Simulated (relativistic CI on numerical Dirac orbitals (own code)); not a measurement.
**Calculated levels, Bk XXXIV**

Computed by Dirac-Coulomb-Breit CI, KLI orbitals optimised for each configuration, QED by a radiative potential, unscaled Slater integrals (own radial code, finite nucleus).

Configurations in the expansion (outside the closed core [Kr] 4d10): 4f¹⁴5s²5p², 4f¹⁴5s5p³, 4f¹⁴5s²5p5d, 4f¹⁴5p⁴, 4f¹⁴5s²5d², 4f¹⁴5s5p²5d, 4f¹⁴5s²5p5f, 4f¹⁴5s²5p5g, 4f¹⁴5p²5d², 4f¹⁴5s5p²5f, 4f¹⁴5s²5f², 4f¹²5s²5p⁴, 4f¹³5s²5p³, 4f¹⁴5p³5d, 4f¹³5s5p⁴, 4f¹⁴5s5p5d², 4f¹⁴5s5p²5g, 4f¹⁴5s²5d5f, 4f¹⁴5s²5p6s, 4f¹⁴5s²5d6s, 4f¹⁴5s²5g², 4f¹⁴5p²5f², 4f¹⁴5s²5p6p, 4f¹⁴5p³5f, 4f¹⁴5s²5d5g, 4f¹⁴5s5p5d5f, 4f¹³5s5p³5d, 4f¹⁴5p³6s, 4f¹³5s²5p²5d, 4f¹³5s²5p5d², 4f¹⁴5s5p5d6s, 4f¹⁴5s5p²6s, 4f¹⁴5s²5f6s, 4f¹⁴5s²5p6d, 4f¹⁴5p²5g², 4f¹⁴5s²6s². Levels of other configurations are missing.

The lowest level is 4f¹⁴5s²5p² ³P0, with 69 % of that term; Hund's rules for 4f¹⁴5s²5p² give ³P with J = 0, in agreement.

| No. | Configuration | Term | J | E (eV) | % | Next component (%) | Landé g |
| --- | --- | --- | --- | --- | --- | --- | --- |
| 1 | 4f¹⁴5s²5p² | ³P | 0 | 0.000 | 69 | 31 ¹S |  |
| 2 | 4f¹⁴5s²5p² | ³P | 1 | 96.712 | 99 |  | 1.498 |
| 3 | 4f¹⁴5s²5p² | ¹D | 2 | 99.666 | 64 | 35 ³P | 1.173 |
| 4 | 4f¹⁴5s5p³ | ³P° | 2 | 173.869 | 46 | 29 ⁵S° | 1.545 |
| 5 | 4f¹⁴5s5p³ | ³D° | 1 | 184.419 | 33 | 27 ¹P° | 1.092 |
| 6 | 4f¹⁴5s²5p² | ³P | 2 | 198.708 | 64 | 35 ¹D | 1.321 |
| 7 | 4f¹⁴5s²5p² | ¹S | 0 | 205.176 | 68 | 31 ³P |  |
| 8 | 4f¹⁴5s²5p5d | ³F° | 2 | 217.441 | 74 | 20 ¹D° | 0.761 |
| 9 | 4f¹⁴5s²5p5d | ³D° | 1 | 229.770 | 51 | 28 ¹P° | 0.850 |
| 10 | 4f¹⁴5s²5p5d | ³P° | 2 | 241.590 | 44 | 33 ³D° | 1.311 |
| 11 | 4f¹⁴5s²5p5d | ³F° | 3 | 242.116 | 51 | 24 ¹F° | 1.121 |
| 12 | 4f¹⁴5s5p³ | ³D° | 2 | 268.311 | 50 | 43 ⁵S° | 1.528 |
| 13 | 4f¹⁴5s5p³ | ³D° | 3 | 274.519 | 95 | 3 4f¹⁴5s²5p5d ³F° | 1.319 |
| 14 | 4f¹⁴5s5p³ | ³P° | 0 | 278.135 | 96 | 3 4f¹⁴5s²5p5d ³P° |  |
| 15 | 4f¹⁴5s5p³ | ³P° | 1 | 283.717 | 44 | 21 ³D° | 1.295 |
| 16 | 4f¹⁴5s5p³ | ¹D° | 2 | 284.983 | 71 | 15 ³D° | 1.092 |
| 17 | 4f¹⁴5s5p³ | ³S° | 1 | 285.928 | 37 | 23 ³D° | 1.358 |
| 18 | 4f¹⁴5s5p²5d | ³D | 1 | 295.292 | 43 | 40 ⁵F | 0.442 |
| 19 | 4f¹⁴5s5p²5d | ³D | 2 | 297.733 | 30 | 20 ⁵F | 1.146 |
| 20 | 4f¹⁴5s5p²5d | ³D | 3 | 318.197 | 33 | 21 ⁵D | 1.354 |
| 21 | 4f¹⁴5s5p²5d | ³F | 2 | 323.124 | 28 | 23 ³D | 1.034 |
| 22 | 4f¹⁴5s²5p5d | ³D° | 2 | 324.875 | 49 | 24 ¹D° | 1.047 |
| 23 | 4f¹⁴5s²5p5d | ³P° | 1 | 326.196 | 56 | 35 ³D° | 1.121 |
| 24 | 4f¹⁴5s²5p5d | ³P° | 0 | 326.220 | 96 | 3 4f¹⁴5s5p³ ³P° |  |
| 25 | 4f¹⁴5s²5p5d | ³F° | 3 | 326.434 | 45 | 33 ¹F° | 1.105 |
| 26 | 4f¹⁴5s²5p5d | ³F° | 4 | 336.046 | 99 |  | 1.248 |
| 27 | 4f¹⁴5s²5p5d | ³P° | 2 | 339.215 | 43 | 37 ¹D° | 1.260 |
| 28 | 4f¹⁴5s²5p5d | ³D° | 3 | 349.341 | 57 | 41 ¹F° | 1.194 |
| 29 | 4f¹⁴5s²5p5d | ¹P° | 1 | 350.846 | 63 | 22 ³P° | 1.074 |
| 30 | 4f¹³5s²5p³ | ³G | 5 | 361.416 | 52 | 25 ⁵F | 1.202 |
| 31 | 4f¹⁴5p⁴ | ³P | 2 | 361.891 | 36 | 17 ¹D | 1.203 |
| 32 | 4f¹⁴5p⁴ | ³P | 2 | 362.187 | 23 | 19 4f¹³5s²5p³ ³D | 1.147 |
| 33 | 4f¹³5s²5p³ | ³F | 3 | 363.206 | 35 | 28 ³D | 1.135 |
| 34 | 4f¹³5s²5p³ | ³F | 4 | 364.726 | 50 | 18 ¹G | 1.182 |
| 35 | 4f¹⁴5p⁴ | ¹S | 0 | 367.118 | 57 | 32 ³P |  |
| 36 | 4f¹³5s²5p³ | ³D | 1 | 376.206 | 60 | 24 ⁵F | 0.474 |
| 37 | 4f¹³5s²5p³ | ³G | 4 | 378.244 | 26 | 24 ¹G | 1.040 |
| 38 | 4f¹³5s²5p³ | ³F | 2 | 379.343 | 48 | 20 ⁵F | 0.865 |
| 39 | 4f¹⁴5s5p³ | ³P° | 2 | 379.398 | 48 | 16 ³D° | 1.434 |
| 40 | 4f¹³5s²5p³ | ³F | 3 | 380.420 | 33 | 28 ³G | 0.994 |
| 41 | 4f¹⁴5s²5p5f | ³G | 3 | 384.025 | 49 | 17 4f¹⁴5s5p²5d ³G | 0.861 |
| 42 | 4f¹⁴5s5p²5d | ⁵D | 0 | 385.179 | 84 | 14 ³P |  |
| 43 | 4f¹⁴5s5p²5d | ⁵D | 1 | 385.600 | 53 | 21 ⁵F | 1.156 |
| 44 | 4f¹⁴5s5p²5d | ⁵F | 2 | 385.621 | 44 | 20 ³F | 1.052 |
| 45 | 4f¹⁴5s5p²5d | ⁵F | 3 | 388.068 | 39 | 23 ³F | 1.136 |

Energies count from the lowest computed level; ° marks odd parity.

The mean weight of the leading LS term, summed over parents, in these 45 levels is 54 %, and that of the leading jj configuration (from the same eigenvectors) 93 %, so jj coupling describes them better and the LS labels are nominal.

At this charge energies of transitions that change n are usually good to better than 1 %, and those within a shell (Δn = 0) to a few per cent.

LS names give the leading component of a level, which can be under half, so a name can repeat, a term be missing and a line seem to break the LS rules.

Time and hardware: the calculation behind this needed 4.5 s (wall time) on one thread (processor not recorded).
